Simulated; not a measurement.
Reactions of CH8AlFSi2 (`F[CH]([SiH3])[AlH][SiH3]`).

Program: an electronic-structure code. Geometries: PBE0-D4/def2-TZVP. ΔE: electronic, gas phase. CCSD(T)/CBS adds triple-zeta CCSD(T) − MP2 to the extrapolated MP2 energy (def2 sets, frozen cores). This one scheme is used for every species. Functionals use def2-TZVPP. Elements past krypton have def2 core potentials. For Sb, Te outer-core shells are correlated without core-valence functions, which leaves a few kJ/mol of doubt a bond. Each species was taken in one conformer, which may not be the lowest. Close contacts that the SMILES don't draw, and that count in the energies: Al···F 1.99 Å in `F[CH](F)[AlH][SiH3]`.

```
                                                                                           reaction  CCSD(T)/CBS(def2) (kJ/mol)
                                      `F[CH]([SiH3])[AlH][SiH3]` + H₂ → `[AlH2][SiH3]` + `FC[SiH3]`                           ?
                 `F[CH]([SiH3])[AlH][SiH3]` + `CC[SiH2]O` → `CC[SiH2]O[SiH3]` + `F[CH2][AlH][SiH3]`                        -113
`F[CH]([SiH3])[AlH][SiH3]` + `[F][Sb]([F])[SiH3]` → `[F][Sb]([SiH3])[SiH3]` + `F[CH](F)[AlH][SiH3]`                          72
                                  `F[CH]([SiH3])[AlH][SiH3]` + H₂O → `[OH][AlH][SiH3]` + `FC[SiH3]`                        -147
                 `F[CH]([SiH3])[AlH][SiH3]` + `N[SiH2]F` → `[NH2][AlH][SiH3]` + `F[SiH2]C(F)[SiH3]`                         -27
                                 `F[CH]([SiH3])[AlH][SiH3]` + NH₃ → `[NH2][AlH][SiH3]` + `FC[SiH3]`                           ?
                             `F[CH]([SiH3])[AlH][SiH3]` + H₂Te → `FC([SiH3])[TeH]` + `[AlH2][SiH3]`                          23
                                   `F[CH]([SiH3])[AlH][SiH3]` + H₂ → `[SiH3][CH2][AlH][SiH3]` + H–F                        -157
                       `F[CH]([SiH3])[AlH][SiH3]` + `OB(O)O` → `OB(O)O[SiH3]` + `F[CH2][AlH][SiH3]`                         -96
                                 `F[CH]([SiH3])[AlH][SiH3]` + H₂S → `F[CH]([SiH3])[AlH][SH]` + SiH₄                           ?
```

**Question.** Fill in the missing values. (Estimate.)

**Answer.** Computed: `F[CH]([SiH3])[AlH][SiH3]` + H₂ → `[AlH2][SiH3]` + `FC[SiH3]`: -23.1 kJ/mol; `F[CH]([SiH3])[AlH][SiH3]` + NH₃ → `[NH2][AlH][SiH3]` + `FC[SiH3]`: -108.1 kJ/mol; `F[CH]([SiH3])[AlH][SiH3]` + H₂S → `F[CH]([SiH3])[AlH][SH]` + SiH₄: -120.4 kJ/mol.

Largest T1 diagnostic: 0.015, for `[F][Sb]([F])[SiH3]`.

Wall-clock times of runs on species here (2 to 15 atoms): PBE0-D4/def2-TZVPP single point (25 runs), 0.05 to 6.5 s each on 2 to 4 threads, plus one NVIDIA H100 GPU for one of the runs; PBE0-D4/def2-TZVP relaxation (25 runs), 0.15 to 52 s each on 2 to 4 threads, plus one NVIDIA H100 GPU for one of the runs; CCSD(T)/def2-TZVPP single point (25 runs), 0.1 s to 3.7 min each on 2 to 4 threads, plus one NVIDIA H100 GPU for 3 of the runs; PBE0-D4/def2-TZVP vibrational analysis (18 runs), 0.15 s to 6 min each on 2 to 4 threads. They ran on various AMD EPYC, Arm Neoverse and Intel Xeon processors (where recorded). Some hosts and some GPUs were shared, so the times are rough. The program was a development build.
